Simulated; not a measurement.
C2H7InSi. Charge 0, multiplicity 1. In: def2 effective core potential. The bonds changed during the relaxation, so this is another structure than the one it started from.

Z-matrix (Å, degrees):
```
C
Si 1 1.876
H 1 1.093 2 111.2
H 1 1.093 2 110.6 3 120.2
H 1 1.093 2 110.6 3 -120.3
C 2 1.848 1 116.4 3 -180.0
H 2 1.498 1 108.1 3 57.0
H 2 1.498 1 108.1 3 -57.0
In 6 2.257 2 112.6 1 179.7
H 6 1.097 2 110.9 1 -60.1
H 6 1.098 2 110.9 1 59.6
```

Q: What are the harmonic wavenumbers in cm⁻¹ at PBE0-D4/def2-TZVP (finite differences of forces, unscaled)? (An estimate is asked.)

A: The calculation gave: 34, 74, 169, 174, 408, 423, 488, 661, 672, 720, 761, 864, 890, 923, 924, 948, 1268, 1363, 1449, 1450, 2153, 2161, 3026, 3045, 3087, 3130, 3131.

Q: Is this a minimum?

A: Yes, all 27 modes are real.

Q: Give the ideal-gas thermochemistry at 298.15 K and 1 bar (rigid rotor, harmonic oscillator; point group Cs, symmetry number 1).

A: Zero-point energy 205.8 kJ/mol; H(298) − E = 227.3 kJ/mol; entropy 368.1 J/(mol·K), of which translation 173.2, rotation 115.6, vibration 79.2; G(298) − E = 117.6 kJ/mol. Modes under 100 cm⁻¹ are hindered rotations or soft bends, so the harmonic entropy is rough.

Q: And at 400, 500, 600, 800 and 1000 K?

A: 
```
T (K)  H − E (kJ/mol)  S (J/mol/K)  G − E (kJ/mol)
  400           239.6        403.2            78.3
  500           253.5        434.4            36.4
  600           269.1        462.6            -8.5
  800           303.7        512.3          -106.2
 1000           342.0        555.0          -213.0
```

Wall-clock times of runs on this molecule (11 atoms): PBE0-D4/def2-TZVP relaxation, 26 s; PBE0-D4/def2-TZVP vibrational analysis, 3.3 min. They ran on 4 threads of Arm Neoverse V1 (where recorded). Some hosts were shared, and the program was a development build.
